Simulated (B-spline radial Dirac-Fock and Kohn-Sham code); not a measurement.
# Ionisation of each subshell: No³⁺

System: nobelium as No³⁺ in the configuration [Rn] 5f12 7s1 (an excited configuration); nuclear rms radius 5.8989 fm (A = 259).

The run's input, task.json:

```json
{"items": [{
  "Z": 102,
  "q": 3,
  "cfg": [[1, 0, 2], [2, 0, 2], [2, 1, 6], [3, 0, 2], [3, 1, 6], [3, 2, 10], [4, 0, 2], [4, 1, 6], [4, 2, 10], [4, 3, 14], [5, 0, 2], [5, 1, 6], [5, 2, 10], [5, 3, 12], [6, 0, 2], [6, 1, 6], [7, 0, 1]],
  "A": 259,
  "rrms": 5.8989,
  "do": ["binding"]
}]}
```

Launch: `python xray_run.py task.json out`

These are calculated numbers from a B-spline atomic structure program; the model is Dirac-Fock energy differences between relaxed states, corrected for Breit and QED terms. The model has no electron correlation. Energies are counted from the vacuum level. Subshells whose hole state is unreliable or did not converge are left out.

All terms are in eV, carry their sign (relaxation lowers the binding energy) and add up to the binding energy; ⟨r⟩ is the mean radius of the orbital in the initial state.

```tsv
subshell	−ε (Koopmans)	relaxation	Gaunt	retardation	self-energy	vacuum polarisation	binding energy	⟨r⟩ (bohr)
K (1s)	150429.2	-116.56	-768.36	74.93	-527.34	155.25	149247.1	0.012
L1 (2s)	29506.2	-70.00	-99.31	8.09	-93.10	27.00	29278.9	0.048
L2 (2p1/2)	28541.1	-76.73	-165.57	14.11	-13.65	4.68	28303.9	0.038
L3 (2p3/2)	22049.2	-68.14	-98.18	24.89	-8.68	-0.75	21898.4	0.050
M1 (3s)	7807.9	-40.81	-20.71	1.80	-21.86	6.44	7732.8	0.125
M2 (3p1/2)	7364.3	-42.73	-33.94	2.28	-3.82	1.24	7287.3	0.117
M3 (3p3/2)	5815.6	-37.98	-19.56	5.23	-2.42	-0.24	5760.6	0.138
M4 (3d3/2)	5133.7	-42.15	-14.97	1.54	1.23	-0.27	5079.1	0.118
M5 (3d5/2)	4842.9	-40.68	-10.61	1.68	0.53	-0.25	4793.5	0.124
N1 (4s)	2181.1	-20.42	-5.10	0.45	-6.05	1.79	2151.7	0.270
N2 (4p1/2)	1972.9	-20.73	-8.42	0.53	-0.95	0.34	1943.6	0.267
N3 (4p3/2)	1544.0	-18.21	-4.35	1.32	-0.58	-0.08	1522.1	0.305
N4 (4d3/2)	1218.1	-18.74	-2.69	0.23	0.38	-0.09	1197.2	0.298
N5 (4d5/2)	1142.5	-18.04	-1.61	0.28	0.20	-0.08	1123.2	0.309
O1 (5s)	553.2	-8.94	-1.23	0.10	-1.62	0.48	542.0	0.550
O2 (5p1/2)	464.1	-8.59	-1.99	0.11	-0.21	0.08	453.5	0.566
O3 (5p3/2)	352.1	-7.04	-0.90	0.31	-0.11	-0.03	344.4	0.644
O4 (5d3/2)	219.9	-6.21	-0.38	0.03	0.12	-0.03	213.4	0.702
O5 (5d5/2)	202.9	-5.78	-0.15	0.04	0.08	-0.03	197.0	0.729
O6,7 (5f)	53.04	-3.60	0.17	-0.03	0.07	-0.02	49.63	0.981
P2 (6p1/2)	82.87	-1.61	-0.33	0.01	-0.03	0.01	80.93	1.302
P3 (6p3/2)	62.29	-1.00	-0.12	0.05	0.00	-0.01	61.21	1.540
Q1 (7s)	29.90	-0.08	-0.03	0.00	-0.05	0.02	29.76	2.866
```

For the deepest level, K (1s), the Breit terms make up -0.465 % of the binding energy, QED -0.249 % and orbital relaxation -0.078 %.

Spin-orbit splittings: 2p 6405.5 eV, 3p 1526.7 eV, 3d 285.5 eV, 4p 421.5 eV, 4d 73.98 eV, 5p 109.2 eV, 5d 16.37 eV.
